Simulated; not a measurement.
The numbers below are computed, except where a source is named.
Sn2+, configuration [Kr] 4d10 5s1 6s1 (not the ground configuration). Code: a radial shooting solver on a logarithmic mesh with Libxc functionals. Model: scalar-relativistic Kohn-Sham, r2SCAN, spin-polarised, spherical densities, finite nucleus; open shells are filled with parallel spins first (spin-orbit coupling, left out, can overturn this in heavy ions); meta-GGA in the generalised Kohn-Sham scheme; Fermi nuclear charge, rms radius 4.6519 fm.

Normalised radial functions P(r) = r R(r), r in bohr:

r           4d up  4d down    6s up
0.005332   0.0002   0.0002   0.0348
0.007226   0.0005   0.0005   0.0414
0.009793   0.0013   0.0013   0.0470
0.01338    0.0029   0.0030   0.0496
0.01813    0.0067   0.0067   0.0463
0.02457    0.0147   0.0148   0.0336
0.0333     0.0314   0.0317   0.0091
0.04514    0.0643   0.0648  -0.0262
0.06117    0.1238   0.1249  -0.0629
0.0829     0.2203   0.2221  -0.0810
0.1124     0.3522   0.3551  -0.0568
0.1523     0.4867   0.4907   0.0161
0.2064     0.5439   0.5483   0.0990
0.2797     0.4149   0.4181   0.1130
0.3791     0.0405   0.0405   0.0101
0.5137    -0.4872  -0.4914  -0.1397
0.6962    -0.9234  -0.9311  -0.1741
0.9436    -1.0345  -1.0420  -0.0098
1.279     -0.8249  -0.8253   0.2263
1.747     -0.4805  -0.4702   0.3019
2.368     -0.2040  -0.1919   0.0837
3.209     -0.0557  -0.0509  -0.3114
4.349     -0.0092  -0.0078  -0.5577
5.894     -0.0007  -0.0004  -0.4366
7.988     0.0000  0.0000  -0.1624
10.83     0.0000  0.0000  -0.0259
14.67     0.0000  0.0000  -0.0015

4d up: eigenvalue -49.531 eV, 1 radial node at r = 0.389 bohr, <r> = 1.09 bohr, 90 % of the charge inside 1.68 bohr. 4d down: eigenvalue -49.111 eV, 1 radial node at r = 0.389 bohr, <r> = 1.07 bohr, 90 % of the charge inside 1.65 bohr. 6s up: eigenvalue -11.589 eV, 5 radial nodes at r = 0.0363, 0.144, 0.387, 0.955, 2.54 bohr, <r> = 4.77 bohr, 90 % of the charge inside 6.65 bohr.

Cost: the run behind this took 0.24 s of wall time on one thread (processor not recorded).
